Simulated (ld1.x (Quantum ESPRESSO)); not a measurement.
## LDA (PZ) TM dataset for In (Z = 49), scalar-relativistic all-electron reference.

- Element: In (Z = 49)
- Generator: ld1.x (Quantum ESPRESSO) 7.5
- Type: norm-conserving Troullier–Martins (Kleinman–Bylander form)
- Functional: LDA (PZ)
- Relativity: scalar-relativistic
- Frozen core: [Ar] 3d10
- Valence charge: 21
- Reference configuration: 4s2 4p6 4d10 5s2 5p1
- Partial waves: 4p (bound): rc 1.20 bohr; 4d (bound): rc 1.45 bohr; 4s (bound): rc 1.30 bohr
- Local potential: the s channel
- Core correction: none

Occupied shells without a wave of their own: 5p, 5s. They enter only through the test configuration that unscreens the potential.

All-electron outer shells of the reference configuration (LDA (PZ), scalar-relativistic, ld1.x):

```json
{"shell": "3p", "level (eV)": "-648.74", "outermost node (bohr)": "0.14", "outermost maximum (bohr)": "0.31"}
{"shell": "3d", "level (eV)": "-433.01", "outermost node (bohr)": "–", "outermost maximum (bohr)": "0.26"}
{"shell": "4s", "level (eV)": "-119.46", "outermost node (bohr)": "0.41", "outermost maximum (bohr)": "0.77"}
{"shell": "4p", "level (eV)": "-78.05", "outermost node (bohr)": "0.42", "outermost maximum (bohr)": "0.82"}
{"shell": "4d", "level (eV)": "-18.71", "outermost node (bohr)": "0.40", "outermost maximum (bohr)": "0.94"}
{"shell": "5s", "level (eV)": "-8.49", "outermost node (bohr)": "1.02", "outermost maximum (bohr)": "2.13"}
{"shell": "5p", "level (eV)": "-2.70", "outermost node (bohr)": "1.14", "outermost maximum (bohr)": "2.85"}
```

Results:

| Quantity | Value |
| --- | --- |
| Cutoffs needed | 120 Ry and 160 Ry (the cutoffs (Ry, on a coarse ladder) from which the occupation-weighted sum of valence levels, in a spherical-Bessel basis at the reference potential, stays within 10 and 1 mRy of its value at 400 Ry) |
| Ghost test | no extra level below or beside the all-electron valence levels (p, d, s, f tested) (spherical-Bessel basis up to 400 Ry, 20 bohr box) |
| Largest excitation error | -7075 meV (all-electron minus pseudo) for 4s2 4p6 4d10 5s0 5p0, out of 7 test configurations |

The potential misses its own reference levels by up to 1.8 eV, so it is not fit for use.

Generation and tests took about 2.1 s on one core of a shared server CPU.
